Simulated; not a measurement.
Cost and result for the atomization energy of C₂H₇NOSi, SMILES `CN1C[SiH]1O` (12 atoms, 12 bonds).

Cartesian coordinates in Å:
```
C -0.846 -0.594 -1.397
N 0.013 -0.178 -0.332
C -0.136 -0.643 1.077
Si 0.486 1.040 0.716
O 2.030 1.575 0.745
H -1.910 -0.504 -1.134
H -0.659 -1.639 -1.669
H -0.664 0.020 -2.282
H 0.484 -1.497 1.356
H -1.167 -0.754 1.429
H -0.337 2.235 0.984
H 2.707 0.938 0.507
```

The species carries charge 0 and has multiplicity 1. All single points use the PBE0-D4/def2-TZVP geometry. It is one conformer, not always the lowest. Program: an electronic-structure code. All runs use 4 threads of an Intel Xeon 6985P-C on a shared host. Times are those of one run each, without the atoms' runs, and a repeat can differ threefold. Electronic energies, without spin–orbit coupling; frozen cores. CCSD(T)/CBS adds CCSD(T) − MP2 in def2-TZVPP to the MP2 limit, and its time is that of the two runs behind it. T1 = 0.012. B3LYP takes the VWN-RPA correlation (the form of Gaussian; ORCA's B3LYP/G). HSE06 is the plane-wave form, built on full-range PBE exchange.

CCSD(T)/CBS is a level of theory with its own doubt, some kJ/mol a heavy atom from the limit and from the frozen cores, so smaller differences don't rank the functionals.

| level | functions | wall time |
| --- | --- | --- |
| LDA (SPW92)/def2-TZVPP | 264 | 0.7 s |
| revPBE-D4/def2-TZVPP | 264 | 1.1 s |
| BLYP-D4/def2-TZVPP | 264 | 1.1 s |
| PBE0-D4/def2-TZVPP | 264 | 1.6 s |
| BHLYP-D4/def2-TZVPP | 264 | 1.6 s |
| HSE06-D4/def2-TZVPP | 264 | 1.7 s |
| r2SCAN-D4/def2-TZVPP (with forces) | 264 | 2.1 s |
| B3LYP-D4/def2-TZVPP (with forces) | 264 | 2.5 s |
| CCSD(T)/def2-SVP | 109 | 2.5 s |
| PBE-QIDH/def2-TZVPP | 264 | 2.9 s |
| MP2/def2-QZVPP | 508 | 13 s |
| CCSD(T)/def2-TZVPP | 264 | 42 s |
| CCSD(T)/CBS(def2) | – | 55 s |

What atomization energy does each give, and how far from CCSD(T)/CBS? (Estimate.)

The program gave:
```
                             level  atomization (kJ/mol)  difference from CCSD(T)/CBS  per bond
            LDA (SPW92)/def2-TZVPP                5183.9                        676.2      56.3
              revPBE-D4/def2-TZVPP                4484.4                        -23.3      -1.9
                BLYP-D4/def2-TZVPP                4506.2                         -1.5      -0.1
                PBE0-D4/def2-TZVPP                4509.7                          2.0       0.2
               BHLYP-D4/def2-TZVPP                4364.7                       -143.0     -11.9
               HSE06-D4/def2-TZVPP                4513.4                          5.7       0.5
r2SCAN-D4/def2-TZVPP (with forces)                4507.4                         -0.3       0.0
 B3LYP-D4/def2-TZVPP (with forces)                4507.5                         -0.2       0.0
                  CCSD(T)/def2-SVP                4203.6                       -304.1     -25.3
               PBE-QIDH/def2-TZVPP                4469.8                        -37.9      -3.2
                    MP2/def2-QZVPP                4533.5                         25.8       2.2
                CCSD(T)/def2-TZVPP                4376.3                       -131.4     -11.0
                 CCSD(T)/CBS(def2)                4507.7                          0.0       0.0
```

The D4 term adds +37.2 kJ/mol with B3LYP and +19.5 kJ/mol with PBE0; it sums over pairs of atoms, weighted by their polarisabilities, and B3LYP, whose exchange is more repulsive, gets the larger term. Leaving LDA and LC-ωPBE aside and taking each functional with its dispersion term where it has one, the values, not all of them listed here, spread over 234.7 kJ/mol, from BHLYP-D4 to PBE-D4. LDA lies +607.7 kJ/mol from PBE without D4, its usual overbinding. From BLYP to BHLYP (50 % exact exchange), in def2-TZVPP and without D4, the atomization energy moves by −117.4 kJ/mol: exact exchange takes away binding that semilocal exchange gives to molecules.
